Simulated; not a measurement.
W(C5H4Me)2H2 (C12H16W). Charge 0, multiplicity 3. Geometry PBE-D4/def2-SVP.

```
atom   x (Å)   y (Å)   z (Å)
  W1   0.288   0.033  -0.101
  C2   1.065   2.269   0.192
  C3   0.254   3.468   0.584
  C4   1.818   1.416   1.080
  C5   2.578   0.493   0.294
  C6   2.270   0.746  -1.087
  C7   1.353   1.848  -1.150
  H8  -0.574   3.643  -0.129
  H9   0.895   4.376   0.593
 H10  -0.183   3.350   1.594
 H11   1.827   1.498   2.174
 H12   3.273  -0.267   0.674
 H13   2.681   0.206  -1.950
 H14   0.949   2.302  -2.062
 C15  -1.749  -2.058  -0.035
 C16  -3.227  -1.881  -0.136
 C17  -0.869  -2.424  -1.060
 C18   0.491  -2.301  -0.584
 C19   0.449  -1.978   0.824
 C20  -0.931  -1.661   1.102
 H21  -3.479  -0.803  -0.258
 H22  -3.751  -2.237   0.775
 H23  -3.642  -2.420  -1.010
 H24  -1.156  -2.660  -2.093
 H25   1.385  -2.629  -1.131
 H26   1.257  -2.110   1.556
 H27  -1.329  -1.404   2.092
 H28  -1.006   0.933   0.582
 H29  -0.936   0.251  -1.327
```

In the def2 sets W takes a core potential; there is no spin–orbit coupling. LC-ωPBE has ω = 0.4 bohr⁻¹. Single mean-field runs in def2-TZVP are fitted with def2-universal-jkfit. At PBE0-D4/def2-TZVP a singlet of charge 0 lies 2.13 eV below the triplet, each at its own geometry.

Problem. Estimate the α-spin orbital energies around the gap (eV) with PBE-D4/def2-TZVP, revPBE-D4/def2-TZVP, PBE0-D4/def2-TZVP, CAM-B3LYP-D4/def2-TZVP, LC-ωPBE/def2-TZVP.

Solution. 
```csv
orbital,PBE-D4/def2-TZVP,revPBE-D4/def2-TZVP,PBE0-D4/def2-TZVP,CAM-B3LYP-D4/def2-TZVP,LC-ωPBE/def2-TZVP
HOMO−9,-8.58,-8.52,-9.99,-11.41,-12.90
HOMO−8,-8.22,-8.17,-9.64,-11.07,-12.41
HOMO−7,-7.24,-7.18,-8.48,-9.86,-11.28
HOMO−6,-7.09,-7.03,-8.24,-9.52,-10.92
HOMO−5,-6.68,-6.62,-7.77,-9.03,-10.39
HOMO−4,-6.40,-6.33,-7.55,-8.86,-10.23
HOMO−3,-6.03,-5.95,-7.12,-8.39,-9.81
HOMO−2,-5.93,-5.86,-6.95,-8.13,-9.45
HOMO−1,-4.36,-4.31,-5.58,-6.87,-8.33
HOMO,-2.78,-2.72,-3.77,-4.99,-6.27
LUMO,-1.27,-1.19,-0.37,0.70,1.73
LUMO+1,-0.55,-0.47,0.38,1.35,2.46
LUMO+2,-0.13,-0.04,0.82,1.76,2.86
LUMO+3,-0.08,0.01,0.84,1.87,2.92
LUMO+4,0.17,0.25,1.04,1.97,3.11
LUMO+5,0.30,0.37,1.15,2.17,3.28
β HOMO,-5.60,-5.52,-6.47,-7.63,-8.85
β LUMO,-2.91,-2.75,-1.83,-0.78,0.45
```

Wall times with 29 atoms in the input: PBE-D4/def2-TZVP single point, 5.5 s; PBE0-D4/def2-TZVP single point, 6.5 s; LC-wPBE/def2-TZVP single point, 6.5 s; revPBE-D4/def2-TZVP single point, 9.5 s; CAM-B3LYP-D4/def2-TZVP single point, 10 s. They ran on one NVIDIA H100 GPU, with 2 threads of AMD EPYC 7R13. Launch command: `dft run in.yaml --threads 2 --pin off --events-out ev --progress --plain --max-ram 32768MiB --backend cuda --devices 0, --max-vram 18GiB`. Each time covers all that its run computed. The hosts and some GPUs were shared, and the program was a development build.
